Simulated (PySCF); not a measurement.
C₃H₉N, charge +2, triplet, at a GFN2-xTB geometry of the parent state (a state made from the parent by changing its charge; the spin is typed, not shown lowest); M062X/def2-SV(P) in PySCF.

The PySCF input:
```python
from pyscf import gto, scf, dft

mol = gto.Mole()
mol.atom = '''
    C    -0.586976    1.209356    0.590904
    C    -0.008740    0.088029   -0.263518
    C     1.438712   -0.293058    0.021830
    N    -0.855916   -1.003974   -0.396140
    H     0.044677    2.091622    0.547727
    H    -0.641650    0.874418    1.627980
    H    -1.592098    1.487150    0.279473
    H     0.061085    0.567211   -1.280054
    H     1.813157   -1.038464   -0.677162
    H     1.503866   -0.716871    1.025242
    H     2.083351    0.579576   -0.024996
    H    -0.491597   -1.924164   -0.600700
    H    -1.847355   -0.918624   -0.219828
'''
mol.basis = 'def2-sv(p)'
mol.charge = 2
mol.spin = 2
mol.verbose = 4
mol.build()

mf = dft.UKS(mol)
mf.xc = 'm062x'
mf.kernel()
mf.analyze()
```

Output, abridged:

```
PySCF version 2.14.0

[INPUT] verbose = 4
[INPUT] num. atoms = 13
[INPUT] num. electrons = 32
[INPUT] charge = 2
[INPUT] spin (= nelec alpha-beta = 2S) = 2
[INPUT] symmetry False subgroup None
[INPUT] Mole.unit = angstrom
[INPUT] Symbol           X                Y                Z      unit          X                Y                Z       unit  Magmom
[...]
nuclear repulsion = 136.286478879799
number of shells = 42
number of NR pGTOs = 132
number of NR cGTOs = 74
basis = def2-sv(p)
ecp = {}

******** <class 'pyscf.dft.uks.UKS'> ********
method = UKS
initial guess = minao
damping factor = 0
level_shift factor = 0
DIIS = <class 'pyscf.scf.diis.CDIIS'>
diis_start_cycle = 1
diis_space = 8
diis_damp = 0
SCF conv_tol = 1e-09
SCF conv_tol_grad = None
SCF max_cycles = 50
direct_scf = True
direct_scf_tol = 1e-13
number electrons alpha = 17  beta = 15
XC library pyscf.dft.libxc version 7.1.2
    S. Lehtola, C. Steigemann, M. J. T. Oliveira, and M. A. L. Marques,  SoftwareX 7, 1–5 (2018)
XC functionals = m062x
    Y. Zhao and D. G. Truhlar,  Theor. Chem. Acc. 120, 215 (2008)
    Y. Zhao and D. G. Truhlar,  Theor. Chem. Acc. 120, 215 (2008)
radial grids:
    Treutler-Ahlrichs [JCP 102, 346 (1995); DOI:10.1063/1.469408] (M4) radial grids

becke partition: Becke, JCP 88, 2547 (1988); DOI:10.1063/1.454033
pruning grids: <function nwchem_prune>
grids dens level: 3
symmetrized grids: False
atomic radii adjust function: <function treutler_atomic_radii_adjust>
small_rho_cutoff = 0
Set gradient conv threshold to 3.16228e-05
tot grids = 144528
init E= -174.669110969498

cycle= 1 E= -173.15729779527  delta_E= 1.51  |g|= 0.384  |ddm|= 2.25
cycle= 2 E= -173.195055616234  delta_E= -0.0378  |g|= 0.355  |ddm|= 0.933
cycle= 3 E= -173.256457588438  delta_E= -0.0614  |g|= 0.0368  |ddm|= 0.335
cycle= 4 E= -173.257307380308  delta_E= -0.00085  |g|= 0.0205  |ddm|= 0.0709
cycle= 5 E= -173.257584184703  delta_E= -0.000277  |g|= 0.00481  |ddm|= 0.0226
cycle= 6 E= -173.257644984818  delta_E= -6.08e-05  |g|= 0.00193  |ddm|= 0.0138
cycle= 7 E= -173.257665233748  delta_E= -2.02e-05  |g|= 0.00109  |ddm|= 0.00819
cycle= 8 E= -173.25767340267  delta_E= -8.17e-06  |g|= 0.000733  |ddm|= 0.00501
cycle= 9 E= -173.25767914566  delta_E= -5.74e-06  |g|= 0.000397  |ddm|= 0.00571
cycle= 10 E= -173.257680961072  delta_E= -1.82e-06  |g|= 0.00015  |ddm|= 0.00404
cycle= 11 E= -173.257681141465  delta_E= -1.8e-07  |g|= 6.53e-05  |ddm|= 0.00127
cycle= 12 E= -173.257681159719  delta_E= -1.83e-08  |g|= 4.05e-05  |ddm|= 0.000371
cycle= 13 E= -173.257681163381  delta_E= -3.66e-09  |g|= 1.1e-05  |ddm|= 0.000151
cycle= 14 E= -173.257681163975  delta_E= -5.94e-10  |g|= 5.5e-06  |ddm|= 4.32e-05
Extra cycle  E= -173.257681164162  delta_E= -1.87e-10  |g|= 4.53e-06  |ddm|= 2.07e-05
converged SCF energy = -173.257681164162  <S^2> = 2.0087384  2S+1 = 3.0058199
**** SCF Summaries ****
Total Energy =                        -173.257681164161852
Nuclear Repulsion Energy =             136.286478879799290
One-electron Energy =                 -486.348461329417091
Two-electron Energy =                  176.804301285455949
Two-electron Coulomb Energy =          202.566494630413558
DFT Exchange-Correlation Energy =      -25.762193344957616
**** MO energy ****
                             alpha | beta                alpha | beta
[...]
To work with the spin densities directly, `use mulliken_meta_spin()` only printing them here.

 ** Mulliken spin pop alpha/beta on meta-lowdin orthogonal AOs **
 ** Mulliken Spin Density (per AO)  **
spin_pop of  0 C 1s        0.00000
spin_pop of  0 C 2s        0.00157
spin_pop of  0 C 3s        0.00026
spin_pop of  0 C 2px       0.00252
spin_pop of  0 C 2py       0.01581
spin_pop of  0 C 2pz       0.17220
spin_pop of  0 C 3px       0.00026
spin_pop of  0 C 3py       0.00041
spin_pop of  0 C 3pz       0.00175
spin_pop of  0 C 3dxy      0.00005
spin_pop of  0 C 3dyz      0.00030
spin_pop of  0 C 3dz^2     0.00075
spin_pop of  0 C 3dxz      0.00005
spin_pop of  0 C 3dx2-y2    0.00001
spin_pop of  1 C 1s        0.00000
spin_pop of  1 C 2s       -0.00767
spin_pop of  1 C 3s        0.00029
spin_pop of  1 C 2px      -0.00935
spin_pop of  1 C 2py      -0.01750
spin_pop of  1 C 2pz       0.14868
spin_pop of  1 C 3px       0.00014
spin_pop of  1 C 3py       0.00032
spin_pop of  1 C 3pz       0.00165
spin_pop of  1 C 3dxy     -0.00009
spin_pop of  1 C 3dyz      0.00096
spin_pop of  1 C 3dz^2     0.00103
spin_pop of  1 C 3dxz      0.00020
spin_pop of  1 C 3dx2-y2    0.00008
spin_pop of  2 C 1s        0.00000
spin_pop of  2 C 2s        0.00156
spin_pop of  2 C 3s        0.00027
spin_pop of  2 C 2px       0.01815
spin_pop of  2 C 2py       0.01483
spin_pop of  2 C 2pz       0.15747
spin_pop of  2 C 3px       0.00041
spin_pop of  2 C 3py       0.00048
spin_pop of  2 C 3pz       0.00153
spin_pop of  2 C 3dxy      0.00002
spin_pop of  2 C 3dyz      0.00048
spin_pop of  2 C 3dz^2     0.00067
spin_pop of  2 C 3dxz     -0.00006
spin_pop of  2 C 3dx2-y2    0.00005
spin_pop of  3 N 1s       -0.00000
spin_pop of  3 N 2s        0.03747
spin_pop of  3 N 3s       -0.00024
spin_pop of  3 N 2px       0.04508
spin_pop of  3 N 2py       0.05673
spin_pop of  3 N 2pz       0.87509
spin_pop of  3 N 3px       0.00026
spin_pop of  3 N 3py       0.00029
spin_pop of  3 N 3pz       0.00208
spin_pop of  3 N 3dxy     -0.00017
spin_pop of  3 N 3dyz     -0.00007
spin_pop of  3 N 3dz^2    -0.00087
spin_pop of  3 N 3dxz     -0.00008
spin_pop of  3 N 3dx2-y2   -0.00016
spin_pop of  4 H 1s        0.00263
spin_pop of  4 H 2s        0.00030
spin_pop of  5 H 1s        0.13786
spin_pop of  5 H 2s        0.00393
spin_pop of  6 H 1s        0.01756
spin_pop of  6 H 2s        0.00080
spin_pop of  7 H 1s        0.20753
spin_pop of  7 H 2s        0.00448
spin_pop of  8 H 1s        0.01753
spin_pop of  8 H 2s        0.00080
spin_pop of  9 H 1s        0.13785
spin_pop of  9 H 2s        0.00393
spin_pop of  10 H 1s        0.00264
spin_pop of  10 H 2s        0.00030
spin_pop of  11 H 1s       -0.03140
spin_pop of  11 H 2s       -0.00063
spin_pop of  12 H 1s       -0.03142
spin_pop of  12 H 2s       -0.00064
 ** Mulliken Spin Density (per atom)  **
spin density of  0 C =      0.19594
spin density of  1 C =      0.11874
spin density of  2 C =      0.19587
spin density of  3 N =      1.01541
spin density of  4 H =      0.00293
spin density of  5 H =      0.14179
spin density of  6 H =      0.01837
spin density of  7 H =      0.21201
spin density of  8 H =      0.01833
spin density of  9 H =      0.14178
spin density of  10 H =      0.00294
spin density of  11 H =     -0.03204
spin density of  12 H =     -0.03206
 ** Mulliken pop alpha/beta on meta-lowdin orthogonal AOs **
 ** Mulliken pop       alpha | beta **
In total            17.00000 | 15.00000
 ** Mulliken atomic charges   ( Nelec_alpha | Nelec_beta ) **
charge of  0C =     -0.20891  (     3.20242      3.00649 )
charge of  1C =      0.08485  (     3.01695      2.89820 )
charge of  2C =     -0.20886  (     3.20236      3.00650 )
charge of  3N =      0.08778  (     3.96381      2.94840 )
charge of  4H =      0.19998  (     0.40148      0.39854 )
charge of  5H =      0.25784  (     0.44197      0.30019 )
charge of  6H =      0.19186  (     0.41325      0.39489 )
charge of  7H =      0.29487  (     0.45857      0.24656 )
charge of  8H =      0.19182  (     0.41326      0.39493 )
charge of  9H =      0.25779  (     0.44199      0.30022 )
charge of  10H =      0.19996  (     0.40149      0.39855 )
charge of  11H =      0.32552  (     0.32122      0.35326 )
charge of  12H =      0.32551  (     0.32121      0.35328 )

WARN: System has nonzero charge 2; the dipole moment is origin-dependent.
Location of origin: [0. 0. 0.]

Dipole moment(X, Y, Z, Debye): -1.39932, -1.74448, -0.37286
```
